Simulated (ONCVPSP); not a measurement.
## Pseudopotential generation for Fe (Z = 26): ONCV, PBE, scalar-relativistic.

iron, optimised norm-conserving Vanderbilt (ONCV), made with ONCVPSP 4.0.1 (PBE, scalar-relativistic). Core [Ar], reference 3d6 (charge +2). Waves: s scattering state at 0.02 Ha: rc 1.10 bohr, ncon 4, nbas 8, qcut 4.9 1/bohr, 2 projectors, debl 0.4 Ha; p scattering state at 0.02 Ha: rc 1.20 bohr, ncon 4, nbas 8, qcut 5.8 1/bohr, 1 projector; 3d: rc 0.95 bohr, ncon 5, nbas 10, qcut 15.5 1/bohr, 2 projectors, debl 3.8 Ha. Local part: polynomial inside 0.90 bohr (lpopt 3, dvloc0 1 Ha). Core correction: Teter function, fcfact 5.75, rcfact 1.3.

All-electron outer shells of the reference configuration (PBE, scalar-relativistic, ld1.x):

```csv
shell,level (eV),outermost node (bohr),outermost maximum (bohr)
3d,-25.72,–,0.71
```

Task: Does the generator finish with these settings?

Result: No. ONCVPSP 4.0.1 stopped with "ERROR pspot: first pseudo wave function has node, program will stop": the optimised pseudo-wave of the first projector has a node, so the radial equation cannot be inverted for a potential. It happened in the s channel.

The ONCVPSP run behind this lasted 0.61 s of wall time on one thread (processor not recorded). The command was `oncvpsp.x < Fe.dat > Fe.out`.
